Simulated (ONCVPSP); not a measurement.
# Logarithmic derivatives: Ir (Z = 77), ONCV

```json
{
 "Element": "iridium (Ir)",
 "Generator": "ONCVPSP 4.0.1",
 "Type": "optimised norm-conserving Vanderbilt (ONCV)",
 "Functional": "PBE",
 "Relativity": "scalar-relativistic",
 "Frozen core": "[Kr] 4d10 4f14",
 "Valence charge": "17",
 "Reference configuration": "5s2 5p6 5d7.5 6s1.5",
 "Partial waves": "5s+6s: rc 1.60 bohr, ncon 4, nbas 8, qcut 9.6 1/bohr, 2 projectors; 5p: rc 1.70 bohr, ncon 4, nbas 8, qcut 7.5 1/bohr, 1 projector; 5d: rc 1.60 bohr, ncon 5, nbas 8, qcut 5.3 1/bohr, 2 projectors, debl 1.3 Ha",
 "Local potential": "polynomial inside 1.00 bohr (lpopt 4, dvloc0 0 Ha)",
 "Core correction": "none"
}
```

The phase is arctan(r·R′/R) of the radial function R(r), unwrapped; energies in Ha, scanned from -5 to 5 Ha. A pole is an energy at which the radial function vanishes at the test radius. The pseudo phase is shifted by a multiple of π to meet the all-electron one at the reference energy, and phase errors are pseudo minus all-electron; the curves can meet again beyond the range given. Levels narrower than the energy grid can be missing from the lists of poles.

```tsv
channel	radius (bohr)	reference energy (Ha)	poles, all-electron	poles, pseudo	unbroken range about the reference energy with phases within 0.05 rad	phase error 1 Ha above the reference energy (rad)
s	1.63	-0.22	-3.14	-3.14	the whole range	-0.000
p	1.73	-1.96	-1.40	-1.41, 3.85	below 0.2	-0.007
d	1.63	-0.23	1.60	1.60	the whole range	+0.000
```

Phases in the p channel:

| E (Ha) | all-electron | pseudo |
| --- | --- | --- |
| -4.96 | 1.283 | 1.282 |
| -4.72 | 1.266 | 1.265 |
| -4.48 | 1.246 | 1.244 |
| -4.24 | 1.222 | 1.219 |
| -4.00 | 1.190 | 1.188 |
| -3.76 | 1.149 | 1.145 |
| -3.52 | 1.091 | 1.086 |
| -3.28 | 1.003 | 0.997 |
| -3.04 | 0.854 | 0.845 |
| -2.80 | 0.561 | 0.547 |
| -2.56 | -0.049 | -0.066 |
| -2.32 | -0.789 | -0.795 |
| -2.08 | -1.196 | -1.197 |
| -1.84 | -1.394 | -1.394 |
| -1.60 | -1.508 | -1.509 |
| -1.36 | -1.583 | -1.586 |
| -1.12 | -1.639 | -1.645 |
| -0.88 | -1.686 | -1.695 |
| -0.64 | -1.727 | -1.740 |
| -0.40 | -1.767 | -1.786 |
| -0.16 | -1.808 | -1.836 |
| 0.08 | -1.851 | -1.894 |
| 0.32 | -1.900 | -1.967 |
| 0.56 | -1.959 | -2.065 |
| 0.80 | -2.031 | -2.210 |
| 1.04 | -2.127 | -2.443 |
| 1.28 | -2.257 | -2.832 |
| 1.52 | -2.444 | -3.370 |
| 1.76 | -2.712 | -3.838 |
| 2.00 | -3.069 | -4.131 |
| 2.24 | -3.453 | -4.308 |
| 2.48 | -3.772 | -4.421 |
| 2.72 | -3.999 | -4.501 |
| 2.96 | -4.155 | -4.561 |
| 3.20 | -4.265 | -4.609 |
| 3.44 | -4.345 | -4.651 |
| 3.68 | -4.406 | -4.687 |
| 3.92 | -4.453 | -4.722 |
| 4.16 | -4.492 | -4.756 |
| 4.40 | -4.523 | -4.792 |
| 4.64 | -4.550 | -4.832 |
| 4.88 | -4.572 | -4.879 |

The ONCVPSP run behind this needed 4.9 s (wall time) on one thread (processor not recorded).
